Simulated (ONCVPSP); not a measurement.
**Logarithmic derivatives: Cr, ONCV**

- Element: chromium (Cr)
- Generator: ONCVPSP 4.0.1
- Type: optimised norm-conserving Vanderbilt (ONCV)
- Functional: PBE
- Relativity: scalar-relativistic
- Frozen core: [Ne]
- Valence charge: 14
- Reference configuration: 3s2 3p6 3d5.5 4s0.5
- Partial waves: 3s+4s: rc 1.30 bohr, ncon 4, nbas 7, qcut 9.5 1/bohr, 2 projectors; 3p: rc 1.35 bohr, ncon 4, nbas 8, qcut 8.7 1/bohr, 2 projectors, debl 1.7 Ha; 3d: rc 1.10 bohr, ncon 4, nbas 8, qcut 10.2 1/bohr, local
- Local potential: the d channel
- Core correction: Teter function, fcfact 5.25, rcfact 1.75

The phase is arctan(r·R′/R) of the radial function R(r), unwrapped; energies in Ha, scanned from -4 to 5 Ha. A pole is an energy at which the radial function vanishes at the test radius. The pseudo phase is shifted by a multiple of π to meet the all-electron one at the reference energy, and phase errors are pseudo minus all-electron; the curves can meet again beyond the range given. Levels narrower than the energy grid can be missing from the lists of poles.

```json
{"channel": "s", "radius (bohr)": "1.32", "reference energy (Ha)": "-0.14", "poles, all-electron": "-1.57", "poles, pseudo": "-1.57", "unbroken range about the reference energy with phases within 0.05 rad": "the whole range", "phase error 1 Ha above the reference energy (rad)": "+0.000"}
{"channel": "p", "radius (bohr)": "1.37", "reference energy (Ha)": "-1.62", "poles, all-electron": "-0.60", "poles, pseudo": "-0.60", "unbroken range about the reference energy with phases within 0.05 rad": "the whole range", "phase error 1 Ha above the reference energy (rad)": "-0.000"}
{"channel": "d", "radius (bohr)": "1.11", "reference energy (Ha)": "-0.07", "poles, all-electron": "2.40", "poles, pseudo": "2.69", "unbroken range about the reference energy with phases within 0.05 rad": "below 3.3", "phase error 1 Ha above the reference energy (rad)": "+0.008"}
```

Note: ghosts flagged at negative energy: s at -834.8 eV; no localised positive-energy state flagged. A true bound ghost makes a file unfit for plane-wave use.

Phases in the d channel:

```tsv
E (Ha)	all-electron	pseudo
-3.98	1.059	1.077
-3.74	1.031	1.049
-3.50	0.998	1.018
-3.26	0.959	0.981
-3.02	0.913	0.936
-2.78	0.859	0.884
-2.54	0.793	0.820
-2.30	0.712	0.740
-2.06	0.611	0.641
-1.82	0.484	0.515
-1.58	0.327	0.357
-1.34	0.135	0.162
-1.10	-0.087	-0.066
-0.86	-0.321	-0.308
-0.62	-0.545	-0.539
-0.38	-0.741	-0.740
-0.14	-0.904	-0.903
0.10	-1.035	-1.034
0.34	-1.140	-1.138
0.58	-1.225	-1.221
0.82	-1.296	-1.289
1.06	-1.354	-1.345
1.30	-1.405	-1.392
1.54	-1.448	-1.433
1.78	-1.487	-1.468
2.02	-1.522	-1.499
2.26	-1.553	-1.527
2.50	-1.583	-1.552
2.74	-1.611	-1.575
2.98	-1.638	-1.597
3.22	-1.665	-1.617
3.46	-1.691	-1.637
3.70	-1.718	-1.656
3.94	-1.745	-1.674
4.18	-1.774	-1.692
4.42	-1.804	-1.710
4.66	-1.837	-1.728
4.90	-1.873	-1.747
```

Time and hardware: the ONCVPSP run behind this needed 3.3 s on one thread (processor not recorded).
